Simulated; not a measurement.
Isoelectronic series with 31 electrons, all held in the configuration [Ar] 3d10 4s2 4p1, which need not be the ground one along the series. Calculated with a radial shooting solver on a logarithmic mesh with Libxc functionals: Dirac Kohn-Sham, PBE, spin-unpolarised, spherical densities, finite nucleus; open shells fill j = l - 1/2 first; Fermi nuclear charge, rms radius of each element as measured or else 0.836 A^(1/3) + 0.57 fm. Total energies (hartree) and mean radii <r> (bohr):

| ion | E (hartree) | 4p1/2 | 4s1/2 | 3d5/2 | 3d3/2 |
|---|---|---|---|---|---|
| Au48+ | -17387.7090 | 0.3533 | 0.3581 | 0.1647 | 0.1603 |
| Po53+ | -20076.1395 | 0.3220 | 0.3273 | 0.1525 | 0.1478 |
| Ac58+ | -23017.2644 | 0.2948 | 0.3004 | 0.1419 | 0.1370 |
| Pu63+ | -26232.5434 | 0.2709 | 0.2767 | 0.1326 | 0.1275 |
| Es68+ | -29751.8604 | 0.2497 | 0.2556 | 0.1245 | 0.1191 |
| Rf73+ | -33608.0647 | 0.2305 | 0.2365 | 0.1173 | 0.1117 |
| Mt78+ | -37848.1140 | 0.2130 | 0.2191 | 0.1108 | 0.1050 |
| Fl83+ | -42531.0050 | 0.1968 | 0.2031 | 0.1050 | 0.09892 |

Cost: 8 timed runs behind this took 0.11 to 0.12 s of wall time each (median 0.12 s), on one thread (processor not recorded).
